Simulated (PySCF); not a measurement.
A PySCF script (with the pyscf-properties extension) for the NMR shieldings of `ClC1([SiH2]CBr)CC1`, C₄H₈BrClSi, on a GFN2-xTB geometry:

```python
import basis_set_exchange as bse
import numpy as np
from pyscf import gto, dft
from pyscf.prop import nmr

atoms = """
Cl   -0.513359    0.951020   -2.277968
C    -0.700061    0.185107   -0.682915
Si    0.641960   -1.120442   -0.425109
C     2.315213   -0.202155   -0.409173
Br    2.430947    0.864235    1.219904
C    -1.229489    1.059057    0.414287
C    -2.107085    0.015138   -0.196690
H     0.633114   -2.064700   -1.542177
H     0.447422   -1.758366    0.878369
H     2.431344    0.493246   -1.235731
H     3.165718   -0.876926   -0.391378
H    -1.430213    2.094027    0.182189
H    -0.844426    0.903809    1.410958
H    -2.908311    0.338544   -0.843804
H    -2.337188   -0.873606    0.371671
"""
names = dict.fromkeys(["Cl", "C", "Si", "Br", "H"], "pcSseg-1")
basis = {el: gto.basis.parse(bse.get_basis(n, elements=[el], fmt="nwchem")) for el, n in names.items()}
mol = gto.M(atom=atoms, basis=basis, charge=0, verbose=0)
mf = dft.RKS(mol, xc="PBE0")
mf.grids.level = 2
mf.grids.alignment = dft.numint.BLKSIZE   # the property module wants whole blocks of grid points
mf.conv_tol = 1e-9
mf.kernel()

calc = nmr.RKS(mf)   # GIAO
C = mf.mo_coeff
Co = C[:, mf.mo_occ > 0]
resp = mf.gen_response(singlet=True, hermi=2)
def vind(x):   # induced exchange potential for any number of trial vectors
    d = np.einsum("pi,xij,qj->xpq", C, 2 * x.reshape(-1, C.shape[1], Co.shape[1]), Co, optimize=True)
    return np.einsum("xpq,pi,qj->xij", resp(d - d.transpose(0, 2, 1)), C, Co, optimize=True).ravel()
mo1, _ = nmr.rhf.solve_mo1(calc, with_cphf=vind)
sigma = calc.kernel(mo1)
for i, s in enumerate(sigma):   # ppm
    w = np.linalg.eigvalsh((s + s.T) / 2)
    print("%2d %-2s iso %8.1f  s11 %8.1f  s22 %8.1f  s33 %8.1f" % (i, mol.atom_pure_symbol(i), w.mean(), *w))
```

Q: What does it print?

A: 
```
 0 Cl iso    790.1  s11    583.2  s22    693.3  s33   1093.7
 1 C  iso    154.9  s11    111.1  s22    129.5  s33    224.2
 2 Si iso    371.7  s11    339.0  s22    371.1  s33    405.1
 3 C  iso    164.5  s11    143.6  s22    154.6  s33    195.4
 4 Br iso   2425.0  s11   2057.6  s22   2201.2  s33   3016.3
 5 C  iso    169.5  s11    127.9  s22    175.2  s33    205.4
 6 C  iso    172.1  s11    130.5  s22    175.6  s33    210.2
 7 H  iso     27.0  s11     22.8  s22     25.2  s33     33.0
 8 H  iso     27.7  s11     23.7  s22     26.3  s33     33.2
 9 H  iso     28.4  s11     23.7  s22     26.0  s33     35.5
10 H  iso     29.0  s11     21.1  s22     27.6  s33     38.3
11 H  iso     30.5  s11     25.7  s22     27.5  s33     38.3
12 H  iso     30.3  s11     23.9  s22     28.5  s33     38.5
13 H  iso     30.7  s11     24.6  s22     28.1  s33     39.3
14 H  iso     30.9  s11     24.3  s22     27.9  s33     40.6
```

These numbers come from an equivalent density-fitted implementation of the same equations, which agrees with the script to about 0.01 ppm for H and up to a few tenths of a ppm for heavy atoms, so last digits may differ.

Relativistic effects, spin–orbit coupling among them, are left out; they matter for Br and for the light atoms bonded to it.

Size and cost of the density-fitted run: 197 basis functions, 66 s wall time on 1 thread of an Arm Neoverse N1, shared host; peak memory 0.92 GiB.
